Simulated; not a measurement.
Input:

Input:
```yaml
crystal:
  periodic: [false, false, false]
  atoms:
    - {symbol: C, position_ang: [2.77616163, 0.31506577, 0.60664913]}
    - {symbol: C, position_ang: [1.48679175, 0.70505045, -0.11000687]}
    - {symbol: C, position_ang: [0.50044226, -0.46052923, -0.22882614]}
    - {symbol: C, position_ang: [-0.75577904, -0.08482832, -0.98636312]}
    - {symbol: C, position_ang: [-1.96883042, -0.08565058, -0.49905318]}
    - {symbol: C, position_ang: [-2.70199203, -0.38278692, 0.73448850]}
    - {symbol: H, position_ang: [3.46175583, 1.16109360, 0.68121114]}
    - {symbol: H, position_ang: [2.57144713, -0.03772224, 1.62043515]}
    - {symbol: H, position_ang: [3.29368606, -0.48796003, 0.07628498]}
    - {symbol: H, position_ang: [0.99930535, 1.52871545, 0.41898870]}
    - {symbol: H, position_ang: [1.71942894, 1.08065244, -1.11126882]}
    - {symbol: H, position_ang: [0.24157218, -0.82494142, 0.76838452]}
    - {symbol: H, position_ang: [0.99235984, -1.29150501, -0.74737966]}
    - {symbol: H, position_ang: [-0.59886121, 0.22509733, -2.01955893]}
    - {symbol: H, position_ang: [-2.02291840, -0.70922923, 1.53516525]}
    - {symbol: H, position_ang: [-3.24239954, 0.49534805, 1.09690899]}
    - {symbol: H, position_ang: [-3.43614092, -1.17747585, 0.57949888]}
basis:
  gaussian:
    orbitals: 6-31G*
magnetization: {spin_polarized: true, initial_magnetization: 1}
correlation: {method: ccsd_t, electrons: outside_noble_gas}
```

Problem. What final total energy does it print?

Solution. -234.38648 Eh (CCSD(T)/6-31G*).

It need not be the lowest isomer of its formula.

The determinant is spin-contaminated: <S^2> is 0.93 against 0.75 for a pure state.
